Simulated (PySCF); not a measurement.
Isomers of C4H14OSSi2, mass 166.030 u with the commonest isotopes. Method: PBE0/pcSseg-1 in PySCF (dipole) on a GFN2-xTB geometry, gas phase. One conformer each, none proved a minimum here; rigid rotors.

**Question.** Order these by out-of-plane moment Σ m c² = (Ia + Ib − Ic)/2, largest first.
A. `[CH3:1][CH2:2][CH2:3][CH2:4][Si@@H:5]([OH:6])[SiH2:7][SH:8]` with C1–C2–C3–C4 -179°, C2–C3–C4–Si5 180°, C3–C4–Si5–O6 174°, C4–Si5–O6–H 65°, C4–Si5–Si7–S8 -145°
B. `[CH3:1][CH:2]([CH3:3])[CH2:4][Si@@H:5]([OH:6])[SiH2:7][SH:8]` with C1–C2–C4–Si5 174°, C2–C4–Si5–O6 -154°, C4–Si5–O6–H -56°, C4–Si5–Si7–S8 78°, Si5–Si7–S8–H 180°
C. `[CH3:1][CH:2]([CH3:3])[C@@H:4]([SiH3:5])[O:6][SiH2:7][SH:8]` with C1–C2–C4–Si5 71°, C2–C4–O6–Si7 59°, C4–O6–Si7–S8 174°, O6–Si7–S8–H -22°
D. `[CH3:1][CH2:2][Si@@:3]([OH:4])([CH2:5][SiH3:6])[S:7][CH3:8]` with C1–C2–Si3–O4 -173°, C2–Si3–O4–H -54°, C2–Si3–C5–Si6 -58°, C2–Si3–S7–C8 174°
E. `[CH3:1][CH2:2][Si@@H:3]([OH:4])[S:5][CH2:6][SiH2:7][CH3:8]` with C1–C2–Si3–O4 57°, C2–Si3–O4–H 56°, C2–Si3–S5–C6 -174°, Si3–S5–C6–Si7 153°, S5–C6–Si7–C8 58°
F. `[CH3:1][S@@:2](=[O:3])[CH2:4][CH2:5][CH:6]([SiH3:7])[SiH3:8]` with C1–S2–C4–C5 -72°, S2–C4–C5–C6 -164°, C4–C5–C6–Si7 -63°

**Answer.** D (98.77 u·Å²), C (68.10 u·Å²), B (64.01 u·Å²), F (47.54 u·Å²), E (29.55 u·Å²), A (27.33 u·Å²).

**Question.** Order these by rotational constant B, smallest first.
A. `[CH3:1][CH:2]([CH3:3])[C@@H:4]([SiH3:5])[O:6][SiH2:7][SH:8]` with C1–C2–C4–Si5 71°, C2–C4–O6–Si7 59°, C4–O6–Si7–S8 174°, O6–Si7–S8–H -22°
B. `[CH3:1][CH:2]([CH3:3])[CH2:4][Si@@H:5]([OH:6])[SiH2:7][SH:8]` with C1–C2–C4–Si5 174°, C2–C4–Si5–O6 -154°, C4–Si5–O6–H -56°, C4–Si5–Si7–S8 78°, Si5–Si7–S8–H 180°
C. `[CH3:1][CH2:2][CH2:3][CH2:4][Si@@H:5]([OH:6])[SiH2:7][SH:8]` with C1–C2–C3–C4 -179°, C2–C3–C4–Si5 180°, C3–C4–Si5–O6 174°, C4–Si5–O6–H 65°, C4–Si5–Si7–S8 -145°
D. `[CH3:1][CH2:2][Si@@H:3]([OH:4])[S:5][CH2:6][SiH2:7][CH3:8]` with C1–C2–Si3–O4 57°, C2–Si3–O4–H 56°, C2–Si3–S5–C6 -174°, Si3–S5–C6–Si7 153°, S5–C6–Si7–C8 58°
E. `[CH3:1][CH2:2][Si@@:3]([OH:4])([CH2:5][SiH3:6])[S:7][CH3:8]` with C1–C2–Si3–O4 -173°, C2–Si3–O4–H -54°, C2–Si3–C5–Si6 -58°, C2–Si3–S7–C8 174°
F. `[CH3:1][S@@:2](=[O:3])[CH2:4][CH2:5][CH:6]([SiH3:7])[SiH3:8]` with C1–S2–C4–C5 -72°, S2–C4–C5–C6 -164°, C4–C5–C6–Si7 -63°

**Answer.** C (448.6 MHz), D (458.3 MHz), F (598.6 MHz), A (614.8 MHz), E (802.2 MHz), B (841.6 MHz).

**Question.** Order these by rotational constant A, largest first.
A. `[CH3:1][CH2:2][CH2:3][CH2:4][Si@@H:5]([OH:6])[SiH2:7][SH:8]` with C1–C2–C3–C4 -179°, C2–C3–C4–Si5 180°, C3–C4–Si5–O6 174°, C4–Si5–O6–H 65°, C4–Si5–Si7–S8 -145°
B. `[CH3:1][CH2:2][Si@@:3]([OH:4])([CH2:5][SiH3:6])[S:7][CH3:8]` with C1–C2–Si3–O4 -173°, C2–Si3–O4–H -54°, C2–Si3–C5–Si6 -58°, C2–Si3–S7–C8 174°
C. `[CH3:1][CH2:2][Si@@H:3]([OH:4])[S:5][CH2:6][SiH2:7][CH3:8]` with C1–C2–Si3–O4 57°, C2–Si3–O4–H 56°, C2–Si3–S5–C6 -174°, Si3–S5–C6–Si7 153°, S5–C6–Si7–C8 58°
D. `[CH3:1][CH:2]([CH3:3])[CH2:4][Si@@H:5]([OH:6])[SiH2:7][SH:8]` with C1–C2–C4–Si5 174°, C2–C4–Si5–O6 -154°, C4–Si5–O6–H -56°, C4–Si5–Si7–S8 78°, Si5–Si7–S8–H 180°
E. `[CH3:1][S@@:2](=[O:3])[CH2:4][CH2:5][CH:6]([SiH3:7])[SiH3:8]` with C1–S2–C4–C5 -72°, S2–C4–C5–C6 -164°, C4–C5–C6–Si7 -63°

**Answer.** C (3195 MHz), A (2056 MHz), E (1829 MHz), B (1396 MHz), D (1178 MHz).

| SMILES | point group | Ia (u·Å²) | Ib (u·Å²) | Ic (u·Å²) | κ | μa (D) | μb (D) | μc (D) |
| --- | --- | --- | --- | --- | --- | --- | --- | --- |
| C[S@@](=O)CCC([SiH3])[SiH3] | C1 | 276.32 | 844.26 | 1025.50 | -0.84 | 0.81 | 3.01 | 0.56 |
| CC[Si@@](O)(C[SiH3])SC | C1 | 362.13 | 629.98 | 794.57 | -0.56 | 0.09 | 0.31 | 0.74 |
| CC[Si@@H](O)SC[SiH2]C | C1 | 158.17 | 1102.63 | 1201.69 | -0.97 | 0.60 | 0.17 | 0.76 |
| CCCC[Si@@H](O)[SiH2]S | C1 | 245.77 | 1126.58 | 1317.70 | -0.92 | 2.31 | 0.65 | 0.61 |
| CC(C)C[Si@@H](O)[SiH2]S | C1 | 428.97 | 600.48 | 901.43 | -0.09 | 1.60 | 1.62 | 0.48 |
| CC(C)[C@@H]([SiH3])O[SiH2]S | C1 | 274.73 | 821.97 | 960.49 | -0.86 | 2.80 | 0.63 | 0.84 |

Timing: 6 timed runs behind this (PBE0/pcSseg-1 NMR shielding; inputs of 22 atoms) took 53 to 98 s of wall time each (median 90 s), on one thread of Arm Neoverse N1 or Arm Neoverse V1. The hosts were shared, so the times are rough.
